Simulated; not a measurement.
`C[CH]([AlH2])CCl` and `C[CH]([AlH2])BF` differ in one atom or group.

PBE0-D4/def2-TZVP geometries, multiplicity 1. Each molecule was computed in one conformer, which needn't be the lowest.

```json
{"property": "size of the dipole moment (ωB97M-V/def2-TZVPP) / D", "`C[CH]([AlH2])CCl`": "1.77"}
{"property": "size of the dipole moment (PBE/def2-TZVPP) / D", "`C[CH]([AlH2])CCl`": "1.71"}
{"property": "LUMO energy (ωB97M-V/def2-TZVPP) / eV", "`C[CH]([AlH2])CCl`": "-0.14"}
{"property": "LUMO energy (PBE0/def2-TZVPP) / eV", "`C[CH]([AlH2])CCl`": "-1.71"}
{"property": "LUMO energy (PBE/def2-TZVPP) / eV", "`C[CH]([AlH2])CCl`": "-2.48"}
{"property": "size of the dipole moment (B3LYP/def2-TZVPP) / D", "`C[CH]([AlH2])CCl`": "1.79"}
```

Task: Give the same properties after the change, and the shifts. (Estimate.)

Result: the program gave:
| property | `C[CH]([AlH2])BF` | shift |
| --- | --- | --- |
| size of the dipole moment (ωB97M-V/def2-TZVPP) / D | 1.60 | -0.17 |
| size of the dipole moment (PBE/def2-TZVPP) / D | 1.61 | -0.10 |
| LUMO energy (ωB97M-V/def2-TZVPP) / eV | -0.12 | 0.02 |
| LUMO energy (PBE0/def2-TZVPP) / eV | -1.75 | -0.04 |
| LUMO energy (PBE/def2-TZVPP) / eV | -2.54 | -0.06 |
| size of the dipole moment (B3LYP/def2-TZVPP) / D | 1.64 | -0.15 |

Dipoles are sizes alone; their direction can turn.

B3LYP here is the variant with VWN-RPA as its local correlation; programs differ in this.

Wall-clock times of runs on species here (12 to 13 atoms): PBE0-D4/def2-TZVPP single point (2 runs), 2.3 to 4.2 s each; wB97M-V/def2-TZVPP single point (2 runs), 7.5 to 16 s each; PBE0-D4/def2-TZVP relaxation (2 runs), 33 to 78 s each. They ran on 4 threads of AMD EPYC 7R13 or Arm Neoverse V1. The hosts were shared, and the program was a development build.
